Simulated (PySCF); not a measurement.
Constitutional and geometric isomers with formula C2H10Si2. Gas-phase values, no solvent. One relaxed conformer stands for each flexible species; it need not be the lowest. Strings in code marks are SMILES.

Computed with PBE-D3(BJ)/def2-TZVP // TPSSh-D3(BJ)/def2-TZVP (PySCF 2.14.0). Excitations are Tamm–Dancoff values on a coarser integration grid. The basis has no diffuse functions, so Rydberg states are missing or too high.

```csv
species,LUMO (eV),S1–T1 gap (TDA) (eV),HOMO–LUMO gap (eV),S1 oscillator strength
`[SiH2](C)[SiH2]C` (C–Si–Si–C torsion 180°),-0.74,0.70,[?],0.029
`C[SiH](C)[SiH3]`,-0.41,0.79,[?],0.021
`[SiH3]C(C)[SiH3]`,[?],0.38,[?],0.049
`CC[SiH2][SiH3]` (C–C–Si–Si torsion 60°),-0.67,[?],6.16,0.032
`C[SiH2]C[SiH3]` (C–Si–C–Si torsion 59°),-0.26,0.38,7.06,0.050
`[SiH3]CC[SiH3]` (Si–C–C–Si torsion 180°),-0.42,[?],6.41,0.000
```

**Question.** Fill in the missing entries.

**Answer.** 
- `[SiH2](C)[SiH2]C` (C–Si–Si–C torsion 180°), HOMO–LUMO gap (eV): 5.85
- `C[SiH](C)[SiH3]`, HOMO–LUMO gap (eV): 6.22
- `[SiH3]C(C)[SiH3]`, LUMO (eV): -0.51
- `[SiH3]C(C)[SiH3]`, HOMO–LUMO gap (eV): 6.59
- `CC[SiH2][SiH3]` (C–C–Si–Si torsion 60°), S1–T1 gap (TDA) (eV): 0.81
- `[SiH3]CC[SiH3]` (Si–C–C–Si torsion 180°), S1–T1 gap (TDA) (eV): 0.36
